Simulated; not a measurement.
**One reagent, a row of partners**

Four-centre ligand exchange: AsH₃ meets different compounds of B. Each row is one chosen step, not always the lowest open to these reactants.

Gas-phase electronic energies, without zero-point energy, by CCSD(T) at an estimated basis limit (MP2 extrapolated from triple and quadruple zeta, plus CCSD(T) − MP2 in triple zeta); the program, def2-TZVPP and QZVPP, frozen cores, on PBE0-D4/def2-TZVP structures. Extrapolation: Hartree–Fock as exp(−7.88 √X), correlation as X^−2.97. All energies, in eV, count from the separated reactants, without counterpoise correction; the start and end structures are the complexes reached by relaxing down from the saddle, and deeper ones may exist. Brackets give SMILES, or, where every atom is bracketed, only which atoms are joined. Steps whose reference was doubtful or whose search ended elsewhere are left out.

| reactants | products | broken | formed | start structure | saddle | end structure | saddle by PBE-D4/TZ |
| --- | --- | --- | --- | --- | --- | --- | --- |
| CH₆BN ([BH2][NH][CH3]) + AsH₃ | BAsH₄ ([BH2][AsH2]) + CH₅N ([CH3][NH2]), still joined by a dative B–N bond | As–H, B–N | As–B, H–N | -0.086 | 1.633 | -0.192 | 1.229 |
| CH₅BO₂ ([CH3][B]([OH])[OH]) + AsH₃ | BAsH₄O₂ ([OH][B]([OH])[AsH2]) + CH₄ | As–H, B–C | As–B, C–H | -0.086 | ? | -0.150 | 1.865 |
| BNH₄ ([BH2][NH2]) + AsH₃ | BAsH₄ ([BH2][AsH2]) + NH₃, still joined by a dative B–N bond | As–H, B–N | As–B, H–N | -0.060 | 1.671 | -0.106 | 1.250 |
| BH₃SO₂ ([OH][B]([OH])[SH]) + AsH₃ | BAsH₄O₂ ([OH][B]([OH])[AsH2]) + H₂S | As–H, B–S | As–B, H–S | -0.155 | 2.079 | 0.373 | 1.562 |
| CH₅BO ([BH2][O][CH3]) + AsH₃ | BAsH₄ ([BH2][AsH2]) + CH₄O ([CH3][OH]), still joined by a dative B–O bond | As–H, B–O | As–B, H–O | -0.076 | 1.589 | 0.502 | 1.179 |
| BH₃O₃ ([OH][B]([OH])[OH]) + AsH₃ | BAsH₄O₂ ([OH][B]([OH])[AsH2]) + H₂O | As–H, B–O | As–B, H–O | -0.156 | 2.256 | 0.971 | 1.833 |

Task: Fit a straight line of the saddle against the PBE-D4 saddle to the 5 complete rows, and use it to predict the missing value.

Result: Means: x̄ = 1.411, ȳ = 1.846. Σ(x − x̄)(y − ȳ) = 0.3348 and Σ(x − x̄)² = 0.3138, so the slope is 1.067 (correlation 0.99). For x = 1.865: y = 1.846 + 1.067 × (1.865 − (1.411)) = 2.330 eV. The calculation gives 2.316 eV, so the line misses by 0.014 eV (this x lies outside the fitted range).

Above its own start structure that saddle lies 2.402 eV.

Task: How do the PBE-D4 saddles lie against the coupled-cluster estimate?

Result: All lower, by 0.405 to 0.518 eV.

No T1 diagnostic of these runs exceeds 0.014. The filled d shells of As are correlated in sets not built for that, so values that involve them are less sure.

For scale, one of the runs: CCSD(T)/def2-TZVPP, 284 basis functions, launched by `dft run in.yaml --threads 8 --pin off --events-out ev --progress --plain --max-ram 19148MiB`. The run took 4.9 min on 8 CPU threads of an Arm Neoverse V1 (shared host), with 8.7 GiB of host memory at its peak.
